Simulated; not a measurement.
S V, configuration [Ne] 3s2.

All-electron calculation, scalar-relativistic Kohn-Sham, PBE, spin-polarised, spherical densities, finite nucleus; Fermi nuclear charge, rms radius 3.2611 fm. Program: a radial shooting solver on a logarithmic mesh with Libxc functionals.

Energy parts (hartree):
| part | energy |
|---|---|
| total | -394.82336 |
| kinetic | 396.44857 |
| electron-nucleus | -915.30366 |
| Hartree | 147.94675 |
| exchange-correlation | -23.91502 |

Orbitals (lengths in bohr, moments of r in powers of bohr):
orbital  occ.  eigenvalue (hartree)   <1/r>
1s          2             -90.69749   15.66
2s          2              -9.96383   3.076
2p          6              -7.94475   2.973
3s          2              -2.42275  0.9466
3p          0              -1.96429  0.8611
3d          0              -1.33543  0.6809

The highest occupied level is 3s at -65.926 eV. The electron density at the nucleus is 2966 e/bohr^3 (large components only). Summed over all electrons, <r^2> = 6.914 bohr^2, which gives a Langevin (diamagnetic) susceptibility term of -5.48 x 10^-6 cm^3/mol.

The calculation behind this took 0.13 s of wall time on one thread (processor not recorded).
